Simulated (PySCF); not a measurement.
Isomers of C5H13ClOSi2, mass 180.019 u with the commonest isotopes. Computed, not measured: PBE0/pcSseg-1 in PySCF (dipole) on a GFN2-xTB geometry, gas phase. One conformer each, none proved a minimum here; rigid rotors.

Problem. Order these by radius of gyration √(Σ m r²/M), smallest first.
A. `[CH3:1][CH2:2]/[C:3](=[CH:4]\[SiH2:5][O:6][CH3:7])[SiH2:8][Cl:9]` with C1–C2–C3–C4 95°, C3–C4–Si5–O6 -61°, C4–Si5–O6–C7 180°, C2–C3–Si8–Cl9 -92°
B. `[CH3:1][CH2:2][CH2:3][C@@H:4]1[CH2:5][SiH2:6][O:7][Si@@H:8]1[Cl:9]` with C1–C2–C3–C4 64°, C2–C3–C4–C5 180°, C3–C4–C5–Si6 -159°, C4–C5–Si6–O7 25°, C5–Si6–O7–Si8 -7°, Si6–O7–Si8–Cl9 109°
C. `[CH2:1]=[C:2]([Cl:3])[SiH2:4][O:5][CH2:6][SiH:7]([CH3:8])[CH3:9]` with C1–C2–Si4–O5 0°, C2–Si4–O5–C6 180°, Si4–O5–C6–Si7 180°, O5–C6–Si7–C8 60°
D. `[CH3:1][CH:2]([CH3:3])[C@@H:4]1[CH2:5][SiH2:6][O:7][Si@@H:8]1[Cl:9]` with C1–C2–C4–C5 180°, C2–C4–C5–Si6 -158°, C4–C5–Si6–O7 23°, C5–Si6–O7–Si8 -5°, Si6–O7–Si8–Cl9 109°
E. `[SiH3:1][O:2][Si@H:3]([Cl:4])[CH2:5][CH:6]1[CH2:7][CH2:8][CH2:9]1` with Si1–O2–Si3–Cl4 75°, O2–Si3–C5–C6 48°, Si3–C5–C6–C7 74°, C5–C6–C7–C8 133°, C6–C7–C8–C9 -13°, C7–C8–C9–C6 13°, C5–C6–C9–C8 -134°
F. `[CH3:1][CH2:2][O:3]/[C:4](=[CH:5]/[SiH3:6])[SiH2:7][CH2:8][Cl:9]` with C1–C2–O3–C4 180°, C2–O3–C4–C5 0°, O3–C4–Si7–C8 -73°, C4–Si7–C8–Cl9 -64°

Solution. D (2.286 Å), B (2.332 Å), E (2.445 Å), F (2.574 Å), A (2.783 Å), C (2.825 Å).

Problem. Order these by rotational constant A, smallest first.
A. `[SiH3:1][O:2][Si@H:3]([Cl:4])[CH2:5][CH:6]1[CH2:7][CH2:8][CH2:9]1` with Si1–O2–Si3–Cl4 75°, O2–Si3–C5–C6 48°, Si3–C5–C6–C7 74°, C5–C6–C7–C8 133°, C6–C7–C8–C9 -13°, C7–C8–C9–C6 13°, C5–C6–C9–C8 -134°
B. `[CH3:1][C@@H:2]1[CH2:3][CH2:4][Si@:5]([Cl:6])([O:7][SiH3:8])[CH2:9]1` with C4–Si5–O7–Si8 79°, C1–C2–C3–C4 -71°, C2–C3–C4–Si5 -35°, C3–C4–Si5–Cl6 -109°, C4–Si5–C9–C2 15°
C. `[CH3:1][CH2:2][O:3]/[C:4](=[CH:5]/[SiH3:6])[SiH2:7][CH2:8][Cl:9]` with C1–C2–O3–C4 180°, C2–O3–C4–C5 0°, O3–C4–Si7–C8 -73°, C4–Si7–C8–Cl9 -64°
D. `[CH3:1][CH2:2]/[C:3](=[CH:4]\[SiH2:5][O:6][CH3:7])[SiH2:8][Cl:9]` with C1–C2–C3–C4 95°, C3–C4–Si5–O6 -61°, C4–Si5–O6–C7 180°, C2–C3–Si8–Cl9 -92°
E. `[CH3:1][CH2:2][CH2:3][C@@H:4]1[CH2:5][SiH2:6][O:7][Si@@H:8]1[Cl:9]` with C1–C2–C3–C4 64°, C2–C3–C4–C5 180°, C3–C4–C5–Si6 -159°, C4–C5–Si6–O7 25°, C5–Si6–O7–Si8 -7°, Si6–O7–Si8–Cl9 109°

Solution. C (926.5 MHz), A (1146 MHz), B (1215 MHz), E (1257 MHz), D (1963 MHz).

Problem. Order these by dipole moment, smallest first.
A. `[CH3:1][CH2:2][CH2:3][C@@H:4]1[CH2:5][SiH2:6][O:7][Si@@H:8]1[Cl:9]` with C1–C2–C3–C4 64°, C2–C3–C4–C5 180°, C3–C4–C5–Si6 -159°, C4–C5–Si6–O7 25°, C5–Si6–O7–Si8 -7°, Si6–O7–Si8–Cl9 109°
B. `[SiH3:1][O:2][Si@H:3]([Cl:4])[CH2:5][CH:6]1[CH2:7][CH2:8][CH2:9]1` with Si1–O2–Si3–Cl4 75°, O2–Si3–C5–C6 48°, Si3–C5–C6–C7 74°, C5–C6–C7–C8 133°, C6–C7–C8–C9 -13°, C7–C8–C9–C6 13°, C5–C6–C9–C8 -134°
C. `[CH2:1]=[C:2]([Cl:3])[SiH2:4][O:5][CH2:6][SiH:7]([CH3:8])[CH3:9]` with C1–C2–Si4–O5 0°, C2–Si4–O5–C6 180°, Si4–O5–C6–Si7 180°, O5–C6–Si7–C8 60°
D. `[CH3:1][C@@H:2]1[CH2:3][CH2:4][Si@:5]([Cl:6])([O:7][SiH3:8])[CH2:9]1` with C4–Si5–O7–Si8 79°, C1–C2–C3–C4 -71°, C2–C3–C4–Si5 -35°, C3–C4–Si5–Cl6 -109°, C4–Si5–C9–C2 15°

Solution. D (1.56 D), B (1.86 D), C (2.25 D), A (2.59 D).

| SMILES | point group | Ia (u·Å²) | Ib (u·Å²) | Ic (u·Å²) | κ | μa (D) | μb (D) | μc (D) |
| --- | --- | --- | --- | --- | --- | --- | --- | --- |
| [SiH3]O[Si@H](Cl)CC1CCC1 | C1 | 440.87 | 750.30 | 960.33 | -0.52 | 1.07 | 1.39 | 0.63 |
| CCC[C@@H]1C[SiH2]O[Si@@H]1Cl | C1 | 402.13 | 661.84 | 894.37 | -0.43 | 1.15 | 2.27 | 0.47 |
| CCO/C(=C/[SiH3])[SiH2]CCl | C1 | 545.48 | 769.86 | 1070.74 | -0.19 | 2.46 | 0.72 | 0.57 |
| C[C@@H]1CC[Si@](Cl)(O[SiH3])C1 | C1 | 416.08 | 660.63 | 900.32 | -0.38 | 0.65 | 1.37 | 0.36 |
| CC/C(=C\[SiH2]OC)[SiH2]Cl | C1 | 257.40 | 1190.59 | 1340.19 | -0.94 | 2.56 | 0.83 | 0.26 |
| C=C(Cl)[SiH2]OC[SiH](C)C | Cs | 252.69 | 1269.34 | 1350.97 | -0.97 | 2.24 | 0.13 | 0.01 |
| CC(C)[C@@H]1C[SiH2]O[Si@@H]1Cl | C1 | 432.50 | 574.02 | 874.92 | 0.02 | 1.64 | 2.02 | 0.10 |

Cost: 7 timed runs behind this (PBE0/pcSseg-1 NMR shielding; inputs of 22 atoms) took 66 s to 2.3 min of wall time each (median 1.9 min), on one thread of various Arm Neoverse and Intel Xeon processors. The hosts were shared with other jobs.
